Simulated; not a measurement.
Md23+, configuration [Xe] 4f14 5d10.

Calculated with a radial shooting solver on a logarithmic mesh with Libxc functionals: Dirac Kohn-Sham, LB94 model potential, spin-unpolarised, spherical densities, finite nucleus; Fermi nuclear charge, rms radius 5.89 fm (estimated from 0.836 A^(1/3) + 0.57 fm).

Energy parts (hartree):
kinetic: 46354.5039
electron-nucleus: -92888.0879
Hartree: 11453.4724
(The LB94 potential has no energy functional, so no total or exchange-correlation energy is given.)

Orbitals (lengths in bohr, moments of r in powers of bohr):
orbital  occ.  eigenvalue (hartree)      <r^2>  small-component weight
1s1/2       2             -5393.691  0.0001984                1.59e-01
2s1/2       2             -1062.839   0.002872                3.83e-02
2p1/2       2             -1031.428   0.001925                3.87e-02
2p3/2       4             -803.5134   0.003078                3.12e-02
3s1/2       2             -291.9040    0.01867                1.33e-02
3p1/2       2             -276.9588    0.01655                1.33e-02
3p3/2       4             -223.1875    0.02253                1.11e-02
3d3/2       4             -199.3913    0.01670                1.10e-02
3d5/2       6             -189.1388    0.01826                1.05e-02
4s1/2       2             -93.29783    0.08489                5.01e-03
4p1/2       2             -86.27486    0.08338                4.94e-03
4p3/2       4             -71.59043     0.1085                4.09e-03
4d3/2       4             -60.39985     0.1050                3.88e-03
4d5/2       6             -57.79426     0.1124                3.69e-03
4f5/2       6             -43.12592    0.09992                3.37e-03
4f7/2       8             -42.38686     0.1033                3.29e-03
5s1/2       2             -36.64518     0.3299                1.87e-03
5p1/2       2             -33.65091     0.3458                1.78e-03
5p3/2       4             -29.46124     0.4381                1.47e-03
5d3/2       4             -24.91434     0.4906                1.30e-03
5d5/2       6             -24.23244     0.5193                1.24e-03

The highest occupied level is 5d5/2 at -659.40 eV. Summed over all electrons, <r^2> = 11.83 bohr^2, which gives a Langevin (diamagnetic) susceptibility term of -9.37 x 10^-6 cm^3/mol. The density falls to 0.001 e/bohr^3 at r = 1.63 bohr. The electron density at the nucleus is 1.33e+07 e/bohr^3. For comparison, the ionisation energy in NIST's Atomic Spectra Database is 659 eV (theoretical). In exact Kohn-Sham theory the highest level is minus the ionisation energy, but local and semilocal functionals leave it too shallow, through self-interaction and a potential that decays too fast; potentials with the right tail come closer.

Run time: the run behind this needed 0.2 s of wall time on one thread (processor not recorded).
